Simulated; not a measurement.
Born–Oppenheimer molecular dynamics of C2H7ClGaN (12 atoms, charge 0, multiplicity 1). It starts at the highest image of a converged band. Of that band: The profile has 2 maxima (images 2, 4) with wells between them (image 3): this band takes more than one step, which may be the mechanism or a detour left from its start path. Neighbouring images differ by up to 2.7 eV, so the band resolves the path poorly. A vibrational analysis at the climbing image gives one clearly imaginary mode, 1493i cm⁻¹: a first-order saddle point.

The calculation used an electronic-structure code, RKS PBE0-D4/def2-SVP.

```yaml
ensemble: NVE (velocity Verlet)
time_step: 0.5 fs
steps_asked: 200
starting_velocities_drawn_for: 300 K
seed: 2832
```

First frame:

```xyz
12
Properties=species:S:1:pos:R:3
Ga -0.959 0.281 1.106
N 0.731 -0.323 0.158
C 0.588 -1.305 -0.901
C -0.574 1.926 0.246
H 0.407 0.854 -0.220
Cl -2.169 -1.372 1.759
H 1.598 -0.453 0.678
H -0.261 -1.021 -1.547
H 1.482 -1.349 -1.545
H 0.382 -2.321 -0.523
H -1.387 2.596 -0.065
H 0.162 2.486 0.855
```

(1) What does the run give?

(2) What happens to the structure?

(3) How do temperature and energy run in time?

## Answers

(1) All steps were run.

```yaml
steps_done: 200
time_covered: 100 fs
mean_temperature_over_the_second_half: 1409 K
spread_of_the_potential_energy_over_the_second_half: 27.8 meV per atom
mean_potential_energy_of_the_second_half_above_the_start: -119.6 meV per atom
```

The conserved energy stayed within 0.49 meV per atom of its start (net change -0.022 meV per atom), so the integration is sound. The kinetic energy rose, since the run started high on the potential surface and went downhill. A run of 0.1 ps of so small a system gives no equilibrium averages. The orbitals stay closed-shell, which can raise the energy where a bond breaks towards radicals; this wasn't checked here.

(2) Between its relaxed ends the band would form N2–H5 and break C4–H5. These pairs go: N2–H5 1.28 → 3.91 Å, C4–H5 1.53 → 1.19 Å. In the last frame they stand as before the step (other bonds may differ from the relaxed reactants and products). It ends as one piece, C2H7ClGaN. Pairs count as bonded within 1.25 times the sum of covalent radii (0.12 Å more for H–H). The details hang on the random start.

(3) 
| time (fs) | T (K) | potential energy less start (eV) | conserved less start (meV/atom) |
| --- | --- | --- | --- |
| 0 | 300 | 0.000 | 0.00 |
| 3 | 209 | 0.119 | 0.08 |
| 6 | 161 | 0.181 | 0.04 |
| 9 | 145 | 0.201 | 0.10 |
| 12 | 257 | 0.056 | 0.08 |
| 15 | 575 | -0.355 | 0.06 |
| 18 | 777 | -0.615 | 0.15 |
| 21 | 962 | -0.859 | -0.25 |
| 24 | 703 | -0.519 | 0.17 |
| 27 | 1151 | -1.104 | -0.33 |
| 30 | 1043 | -0.957 | 0.24 |
| 33 | 1156 | -1.107 | -0.07 |
| 36 | 930 | -0.813 | 0.16 |
| 39 | 1182 | -1.144 | -0.32 |
| 42 | 1369 | -1.386 | -0.41 |
| 45 | 1246 | -1.222 | 0.06 |
| 48 | 1336 | -1.340 | 0.02 |
| 51 | 1355 | -1.363 | 0.00 |
| 54 | 1583 | -1.662 | -0.31 |
| 57 | 1464 | -1.504 | 0.07 |
| 60 | 1706 | -1.818 | -0.09 |
| 63 | 1739 | -1.857 | 0.23 |
| 66 | 1852 | -2.009 | -0.22 |
| 69 | 1456 | -1.493 | 0.15 |
| 72 | 1663 | -1.766 | -0.39 |
| 75 | 1361 | -1.370 | 0.12 |
| 78 | 1355 | -1.365 | -0.09 |
| 81 | 1186 | -1.144 | 0.12 |
| 84 | 1344 | -1.351 | -0.12 |
| 87 | 1461 | -1.504 | -0.26 |
| 90 | 1298 | -1.291 | -0.03 |
| 93 | 1281 | -1.270 | -0.12 |
| 96 | 999 | -0.903 | 0.10 |
| 99 | 769 | -0.607 | -0.05 |

Time of the run: 14 min on 4 threads of Arm Neoverse N1, on a shared host, peak memory 0.36 GiB.
